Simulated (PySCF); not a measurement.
Species: C2H7NOSi.
Cartesian coordinates in Å at the PBE0-D3(BJ)/def2-SVP level; atoms count from 1:
```
atom  x, y, z in Å
C1     2.3273   -0.7024   -0.8369
N2     1.2229   -0.8241   -0.2405
Si3    0.3919    0.4531    0.6267
O4    -1.1462    0.5838    0.0319
C5    -2.0790   -0.4642    0.0215
H6     2.9222    0.2370   -0.8821
H7     2.7775   -1.5604   -1.3722
H8     1.0239    1.7926    0.4380
H9     0.3849    0.0515    2.0653
H10   -2.9637   -0.1422   -0.5482
H11   -1.6703   -1.3728   -0.4533
H12   -2.4079   -0.7272    1.0437
```

Method: PBE0-D3(BJ)/def2-SVP geometry optimisation, gas phase in PySCF 2.14.0.

Take the most abundant isotopes and a rigid rotor. The values belong to one conformer with, in the numbering `[CH2:1]=[N:2][SiH2:3][O:4][CH3:5]`, C1–N2–Si3–O4 126°, N2–Si3–O4–C5 58°.

Q: Give the principal moments of inertia and the rotational constants in MHz.

A: Ia = 56.79, Ib = 216.60, Ic = 250.97 u·Å²; 505379 MHz·u·Å²/I gives A = 8899, B = 2333, C = 2014 MHz.

Q: What kind of rotor is it?

A: A near-prolate asymmetric top: κ = (2 × 2333 − 8899 − 2014)/(8899 − 2014) = -0.91.

Q: Is it planar, by Δ = Ic − Ia − Ib?

A: Not planar: Δ = Ic − Ia − Ib = -22.42 u·Å². For a rigid frame Δ = −2 Σ m c², so Σ m c² = 11.21 u·Å² lies off the ab plane: 5.29 from hydrogen and 5.92 from heavier atoms. The atom farthest from that plane is 1.53 Å away.

Q: Give the other two planar moments, Paa and Pbb, and the rms extents of the mass along the axes.

A: Paa = Σ m a² = (Ib + Ic − Ia)/2 = 205.39 and Pbb = Σ m b² = (Ia + Ic − Ib)/2 = 45.58 u·Å². With the mass M = 89.03 u, the rms extents √(P/M) along a, b and c are 1.52, 0.72, 0.35 Å.

Q: List the rotational levels J(Ka,Kc) to J = 5 (MHz).

A: Above 0(0,0):
J = 1: 1(0,1) 4347, 1(1,1) 10913, 1(1,0) 11232
J = 2: 2(0,2) 13030, 2(1,2) 19287, 2(1,1) 20246, 2(2,1) 39943, 2(2,0) 39955
J = 3: 3(0,3) 26025, 3(1,3) 31842, 3(1,2) 33759, 3(2,2) 52984, 3(2,1) 53041, 3(3,1) 86619, 3(3,0) 86619
J = 4: 4(0,4) 43300, 4(1,4) 48569, 4(1,3) 51762, 4(2,3) 70363, 4(2,2) 70533, 4(3,2) 104029, 4(3,1) 104031, 4(4,1) 151088, 4(4,0) 151088
J = 5: 5(0,5) 64812, 5(1,5) 69458, 5(1,4) 74244, 5(2,4) 92073, 5(2,3) 92466, 5(3,3) 125801, 5(3,2) 125808, 5(4,2) 172848, 5(4,1) 172848, 5(5,1) 233355, 5(5,0) 233355

Q: Which types of transition are allowed, and where do some lines up to J = 5 fall?

A: The dipole components are |μa| = 0.93 D, |μb| = 0.27 D, |μc| = 0.07 D. The squared components, which scale the intensities, stand as 1.00 : 0.08 : 0.01 (a : b : c). Some lines, for components of 0.1 D or more:

| type | branch | J(Ka,Kc) | MHz | lower level (cm⁻¹) |
| --- | --- | --- | --- | --- |
| a | Q | 5(2,3) ← 5(2,4) | 393 | 3.071 |
| a | Q | 4(1,3) ← 4(1,4) | 3193 | 1.620 |
| a | R | 1(0,1) ← 0(0,0) | 4347 | 0.000 |
| a | Q | 5(1,4) ← 5(1,5) | 4786 | 2.317 |
| a | R | 3(1,2) ← 2(1,1) | 13513 | 0.675 |
| b | R | 5(0,5) ← 4(1,4) | 16243 | 1.620 |
| a | R | 4(1,4) ← 3(1,3) | 16727 | 1.062 |
| b | Q | 2(2,1) ← 2(1,2) | 20656 | 0.643 |
| a | R | 5(1,5) ← 4(1,4) | 20889 | 1.620 |
| a | R | 5(2,4) ← 4(2,3) | 21710 | 2.347 |
| a | R | 5(3,2) ← 4(3,1) | 21777 | 3.470 |
| b | Q | 4(2,3) ← 4(1,4) | 21795 | 1.620 |
| a | R | 5(2,3) ← 4(2,2) | 21933 | 2.353 |
| b | R | 5(1,5) ← 4(0,4) | 26158 | 1.444 |
| b | Q | 4(3,1) ← 4(2,2) | 33498 | 2.353 |
| b | R | 4(2,3) ← 3(1,2) | 36605 | 1.126 |
| b | R | 5(2,3) ← 4(1,4) | 43897 | 1.620 |
| b | R | 3(3,1) ← 2(2,0) | 46664 | 1.333 |
| b | R | 4(3,2) ← 3(2,1) | 50988 | 1.769 |
| b | R | 4(4,0) ← 3(3,1) | 64469 | 2.889 |
| b | R | 5(4,2) ← 4(3,1) | 68817 | 3.470 |
| b | R | 5(5,1) ← 4(4,0) | 82267 | 5.040 |
| b | R | 5(5,0) ← 4(4,1) | 82267 | 5.040 |

Q: Estimate the classical rotational partition function at 100 K, 200 K and 298.15 K.

A: Point group C1, symmetry number σ = 1; q = (√π/σ)·√((kT/h)³/(ABC)), k/h = 20836.6 MHz/K: 26100 at 100 K, 73700 at 200 K, 134000 at 298.15 K.

Stationary, but not proved a minimum. Zero-point vibration and centrifugal distortion are left out. A rigid rotor knows nothing of internal rotation, which can split or shift real lines. Quadrupole hyperfine structure (14N) is left out.

Run time: the PBE0-D3(BJ)/def2-SVP geometry optimisation behind this (12 atoms in its input) took 34 s of wall time on one thread (processor not recorded).
